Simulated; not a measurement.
Sg4+, 102 electrons, occupied as [Hg] 5f14 6p5 6d3 (not the ground configuration). Calculated with a radial shooting solver on a logarithmic mesh with Libxc functionals: scalar-relativistic Kohn-Sham, exchange-only B88, spin-unpolarised, spherical densities, finite nucleus; Fermi nuclear charge, rms radius 5.97 fm (estimated from 0.836 A^(1/3) + 0.57 fm).

Unscreened Slater integrals over Kohn-Sham orbitals (hartree).

integral,value
"F0(6d,6d)",0.48293
"F2(6d,6d)",0.26185
"F4(6d,6d)",0.17667
"F0(6d,5f)",0.59554
"F2(6d,5f)",0.18531
"F4(6d,5f)",0.094514
"G1(6d,5f)",0.075422
"G3(6d,5f)",0.064047
"G5(6d,5f)",0.050554
"F0(6d,6p)",0.54982
"F2(6d,6p)",0.27238
"G1(6d,6p)",0.30447
"G3(6d,6p)",0.19251
"F0(6d,6s)",0.57767
"G2(6d,6s)",0.14478
"F0(5f,5f)",1.0603
"F2(5f,5f)",0.53514
"F4(5f,5f)",0.35377
"F6(5f,5f)",0.26158
"F0(5f,6p)",0.78029
"F2(5f,6p)",0.32480
"G2(5f,6p)",0.17712
"G4(5f,6p)",0.13683
"F0(5f,6s)",0.91420
"G3(5f,6s)",0.25870
"F0(6p,6p)",0.67228
"F2(6p,6p)",0.36967
"F0(6p,6s)",0.73688
"G1(6p,6s)",0.44268
"F0(6s,6s)",0.83645

Derived for the open shells (J is the average intra-shell exchange parameter used in DFT+U). 6p: J = F2/5 = 0.07393 hartree. 6d: Racah B = F2/49 - 5 F4/441 = 0.003341 hartree, C = 35 F4/441 = 0.01402 hartree, C/B = 4.20, F4/F2 = 0.675, J = (F2 + F4)/14 = 0.03132 hartree.

Time and hardware: the run behind this took 0.21 s (wall time) on one thread (processor not recorded).
